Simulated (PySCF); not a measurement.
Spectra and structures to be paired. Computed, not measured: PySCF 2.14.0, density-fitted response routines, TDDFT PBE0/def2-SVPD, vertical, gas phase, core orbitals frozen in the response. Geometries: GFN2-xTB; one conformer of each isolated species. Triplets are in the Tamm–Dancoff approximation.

A. `[SiH3][C@H]1C[C@H](Cl)C1`
B. `FC(F)(F)[SiH]([SiH3])[SiH3]`
C. `C=CC1=NNN=C1[SiH3]`
D. `CO[C@H](F)C(=O)O`

Lowest singlet levels (six at most, fewer where fewer were computed) with oscillator strengths:

1. 176 nm (f 0.005); 172 nm (f 0.000); 167 nm (f 0.005); 161 nm (f 0.012); 160 nm (f 0.018); 155 nm (f 0.018); T1 6.52 eV
2. 232 nm (f 0.263); 209 nm (f 0.170); 209 nm (f 0.001); 192 nm (f 0.003); 191 nm (f 0.066); 187 nm (f 0.006); T1 3.38 eV
3. 186 nm (f 0.185); 182 nm (f 0.007); 177 nm (f 0.124); 174 nm (f 0.009); 168 nm (f 0.034); 160 nm (f 0.005); T1 5.60 eV
4. 216 nm (f 0.000); 177 nm (f 0.004); 163 nm (f 0.049); 153 nm (f 0.001); 151 nm (f 0.007); 149 nm (f 0.028); T1 5.17 eV

**Question.** Match each spectrum to its molecule.

**Answer.** 1 = A, 2 = C, 3 = B, 4 = D.
- A: S1 at 7.05 eV, HOMO→LUMO (59%), HOMO→LUMO+1 (33%); Löwdin shares by element: HOMO chlorine 49%, carbon 22% or more, silicon 7% (atoms not listed hold the other 22%); LUMO silicon 25%, chlorine 12%, carbon 7% or more, hydrogen 7% or more (atoms not listed hold the other 50%); HOMO -8.10 and LUMO 0.21 eV; point group Cs, 1 of its 6 listed states under f = 0.0005.
- B: S1 at 6.67 eV, HOMO→LUMO (78%), HOMO→LUMO+1 (17%); Löwdin shares by element: HOMO silicon 74%, hydrogen 4% or more (atoms not listed hold the other 22%); LUMO silicon 72%, hydrogen 8% or more (atoms not listed hold the other 20%); HOMO -8.84 and LUMO -1.15 eV; point group Cs.
- C: S1 at 5.35 eV, HOMO→LUMO (92%); Löwdin shares by element: HOMO carbon 57% or more, nitrogen 13% or more (atoms not listed hold the other 30%); LUMO carbon 52% or more, nitrogen 19% or more (atoms not listed hold the other 29%); HOMO -7.02 and LUMO -1.11 eV.
- D: S1 at 5.74 eV, HOMO→LUMO (95%); S1 has the pattern of n→π* at C=O; HOMO -8.55 and LUMO -0.50 eV.

Timing: 4 timed runs behind this (TDDFT PBE0/def2-SVPD; inputs of 12 to 15 atoms) needed 25 to 63 s of wall time each, on one thread of Arm Neoverse V1 or Intel Xeon 6975P-C (where recorded). Some hosts were shared with other jobs.
